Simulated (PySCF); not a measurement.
Relativistic effects on the NMR shieldings of Ag(PMe3)H ([H][Ag]<-[P](C)(C)C, C3H10AgP)

Geometry:
| atom | x (Å) | y (Å) | z (Å) |
| --- | --- | --- | --- |
| Ag1 | 0.022 | -0.016 | -2.698 |
| P2 | -0.003 | -0.005 | -0.281 |
| C3 | 1.269 | -1.055 | 0.516 |
| C4 | 0.266 | 1.628 | 0.501 |
| C5 | -1.558 | -0.582 | 0.494 |
| H6 | 1.195 | -1.017 | 1.614 |
| H7 | 2.267 | -0.714 | 0.206 |
| H8 | 1.147 | -2.094 | 0.177 |
| H9 | 1.231 | 2.035 | 0.167 |
| H10 | -0.523 | 2.322 | 0.176 |
| H11 | 0.261 | 1.558 | 1.600 |
| H12 | -2.387 | 0.061 | 0.166 |
| H13 | -1.773 | -1.607 | 0.161 |
| H14 | -1.494 | -0.562 | 1.594 |
| H15 | 0.045 | -0.027 | -4.347 |

Method: GIAO shieldings at PBE0/pcSseg-1 (x2c-TZVPall-2c with s functions decontracted on Ag, pcSseg-1 with s functions decontracted on P), isolated molecule, Gaussian nuclear model, structure from PBE0-D3(BJ)/def2-SVP; PySCF integrals, density fitting.

Equivalent atoms are averaged.

Isotropic shieldings, SFX2C-1e:
```json
{"atoms": "Ag1", "σ (ppm)": "3375"}
{"atoms": "P2", "σ (ppm)": "391.0"}
{"atoms": "C3/C4/C5", "σ (ppm)": "168.1"}
{"atoms": "H6/H7/H8/H9/H10/H11/H12/H13/H14", "σ (ppm)": "30.10"}
{"atoms": "H15", "σ (ppm)": "28.35"}
```

Q: Give the shieldings of the two-component calculation and the changes.

A: 
```json
{"atoms": "Ag1", "place against the nearest atom past Zn": "itself", "spin change": "+672", "σ, full (ppm)": "4047"}
{"atoms": "P2", "place against the nearest atom past Zn": "bonded", "spin change": "+3.5", "σ, full (ppm)": "394.6"}
{"atoms": "C3/C4/C5", "place against the nearest atom past Zn": "2 bonds away", "spin change": "+0.8", "σ, full (ppm)": "168.9"}
{"atoms": "H6/H7/H8/H9/H10/H11/H12/H13/H14", "place against the nearest atom past Zn": "3 bonds away", "spin change": "-0.02", "σ, full (ppm)": "30.08"}
{"atoms": "H15", "place against the nearest atom past Zn": "bonded", "spin change": "-1.18", "σ, full (ppm)": "27.17"}
```

Spin change: spin–orbit X2C less spin-free X2C; at a heavy nucleus it also holds the spin-dependent field terms, which shield all compounds of the element alike (a few ppm at F already). Among H and C the largest spin change is at H15 (bonded): deshielded by 1.18 ppm, so its chemical shift rises against a spin-free estimate.

Q: How much does spin–orbit coupling lower the total energy, and what happens to the HOMO–LUMO gap?

A: With screened-nuclear spin–orbit coupling the energy falls by 15.0 eV, nearly all of it in the cores of the heavy atoms; the gap goes from 5.59 to 5.56 eV.

Of two timed runs behind this (inputs of 15 atoms), the shorter took 53 s of wall time and the longer 3 min, on one thread of Arm Neoverse V2. The hosts were shared, so the times are rough.
